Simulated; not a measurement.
Coulomb parameter of the 5f shell of the nobelium ion No3+ in the model configuration [Rn] 5f12 7s1, as a second difference U = [E(n + 0.5) + E(n - 0.5) - 2 E(n)] / (0.5)^2 with all orbitals relaxed. "Bare": the charge of the atom changes with n. "Screened": the 7s shell takes up the change at fixed total charge, which measures U(5f,5f) + U(7s,7s) - 2 U(5f,7s). Calculated with a radial shooting solver on a logarithmic mesh with Libxc functionals: scalar-relativistic Kohn-Sham, PBE, spin-unpolarised, spherical densities, point nucleus.

| case | configuration | E - E(n) (eV) |
|---|---|---|
| start | [Rn] 5f12 7s1 | 0.000 |
| bare +0.5 | [Rn] 5f12.5 7s1 | -19.858 |
| bare -0.5 | [Rn] 5f11.5 7s1 | 24.144 |
| screened +0.5 | [Rn] 5f12.5 7s0.5 | -7.640 |
| screened -0.5 | [Rn] 5f11.5 7s1.5 | 8.982 |

U(bare) = 17.141 eV, U(screened by 7s) = 5.370 eV, against the Slater integral F0(5f,5f) = 25.290 eV with frozen orbitals.

Timing: 5 timed runs behind this took 0.26 to 0.27 s of wall time each (median 0.27 s), on one thread (processor not recorded).
